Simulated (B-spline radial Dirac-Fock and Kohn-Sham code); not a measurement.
# Form factor and incoherent scattering function of Es³⁸⁺

System: einsteinium as Es³⁸⁺, [Kr] 4d10 4f14 5s1.

Method: relativistic Hartree-Fock (Dirac-Fock) wave functions, averaged over the configuration. Computed with a B-spline atomic structure program. f₀ is the Fourier transform of the spherical electron density, S the Waller-Hartree incoherent function, and s = sin θ/λ. The electron scattering factor follows from the Mott-Bethe formula f_e = 0.023934 Å⁻¹·(Z − f₀)/s².

```
s (Å⁻¹)      f₀       S  f_e (Å)
      0  61.000   0.000        –
   0.09  60.761   0.186  112.990
   0.11  60.643   0.278   75.871
   0.14  60.423   0.447   47.107
   0.17  60.153   0.654   32.172
    0.2  59.832   0.898   23.436
   0.25  59.191   1.380   15.245
    0.3  58.421   1.948   10.791
   0.37  57.143   2.867    7.318
   0.45  55.429   4.060    5.150
   0.56  52.706   5.873    3.533
   0.68  49.382   7.980    2.568
   0.83  44.944  10.676    1.878
   1.02  39.280  14.042    1.374
   1.24  33.196  17.726    1.024
   1.52  26.770  21.955    0.748
   1.86  21.190  26.424    0.538
   2.28  17.013  31.246    0.377
   2.78  14.242  36.212    0.262
    3.4  11.926  41.085    0.180
   4.16   9.465  45.282    0.124
   5.09   7.128  48.779    0.085
   6.23   5.515  51.768    0.058
```

f₀ starts at the number of electrons, 61, and has fallen to half at s ≈ 1.36 Å⁻¹. The sum of ⟨r²⟩ over the electrons is 4.021 bohr². For an ion f_e diverges as s goes to zero, because of the net charge.
